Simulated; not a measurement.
```xyz
15

C     2.609    0.221   -0.447
C     1.446    0.091   -0.154
Si   -0.311   -0.117    0.326
O    -1.122    1.279    0.151
C    -0.761    2.487    0.779
O    -1.053   -1.170   -0.663
C    -0.604   -2.484   -0.906
H     3.636    0.338   -0.710
H    -0.329   -0.584    1.735
H    -0.795    2.399    1.871
H     0.244    2.805    0.484
H    -1.475    3.253    0.472
H    -0.625   -3.090    0.007
H    -1.274   -2.938   -1.637
H     0.414   -2.490   -1.309
```

Total charge 0; spin multiplicity 1.

Problem. List the PBE/def2-TZVPP orbital energies in eV (the Gaussian-basis code of the program). (Estimate.)

Solution. Computed: Occupied: -1780.44, -510.32, -510.32, -270.20, -270.20, -269.26, -268.78, -138.03, -94.80, -94.78, -94.73, -25.66, -25.21, -18.56, -17.36, -16.70, -14.09, -13.10, -11.89, -11.62, -11.25, -10.95, -10.65, -10.63, -9.15, -7.66, -7.57, -7.20, -7.09, -6.78, -6.73. Lowest empty: -1.23, -1.01, 0.80, 0.85, 1.11, 1.36, 1.81, 1.91.
